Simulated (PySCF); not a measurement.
# Two-component Hartree-Fock for Md⁸⁴⁺ (mendelevium, charge +84)

Start: [Ne] 3s2 3p5; 3p1/2 filled at m_j = -1/2, +1/2; 3p3/2 filled at m_j = -1/2, +1/2, +3/2. Calculated with PySCF 2.14 in an uncontracted even-tempered set (17 s from 36 bohr⁻², ratio 2.4; 15 p from 47 bohr⁻², ratio 2.4; 4 d from 160 bohr⁻², ratio 2.6; 4 f from 240 bohr⁻², ratio 2.6): generalised Hartree-Fock with the X2C-1e Hamiltonian and a Gaussian nucleus; one run each with spin-orbit coupling (SO) switched off, then screened by Boettger's factors.

```tsv
spinor shell	electrons	ε, spin-free (eV)	ε, screened SO (eV)	weight of nominal j (screened SO)	rms radius, screened SO (bohr)
1s1/2	2	-154639.6	-154490.9	1.000	0.0131
2s1/2	2	-36439.2	-36390.8	1.000	0.0529
2p1/2	2	-30810.3	-35518.1	1.000	0.0438
3s1/2	2	-14366.3	-14351.0	1.000	0.130
3p1/2	2	-12757.1	-14009.1	1.000	0.122
3p3/2	3	-12757.1	-12327.3	1.000	0.139
```

Task: Where does 2p3/2 lie, and what is the 2p spin-orbit splitting (screened SO)?

Result: At -29261.6 eV, 6256.5 eV above 2p1/2.

```json
{"quantity": "E (hartree)", "spin-free": "-26102.49460", "screened SO": "-26275.95088"}
{"quantity": "M_J", "spin-free": "3/2", "screened SO": "3/2"}
{"quantity": "⟨J²⟩", "spin-free": "3.750", "screened SO": "3.750"}
{"quantity": "⟨L²⟩", "spin-free": "2.000", "screened SO": "2.204"}
{"quantity": "⟨S²⟩", "spin-free": "0.750", "screened SO": "0.954"}
```

Each row is a mean over spinors that exchange with the open shell spreads, by up to 41.513 eV (3s1/2).

Breit and QED terms are absent; they matter most for the inner s and p1/2 levels.

Densities and radii are taken from the X2C orbitals without a picture-change correction, which distorts them close to the nucleus.

Without spin-orbit coupling the j labels of p, d and f shells carry no meaning; the spin-free column gives the mean over the occupied spinors of each nl shell.
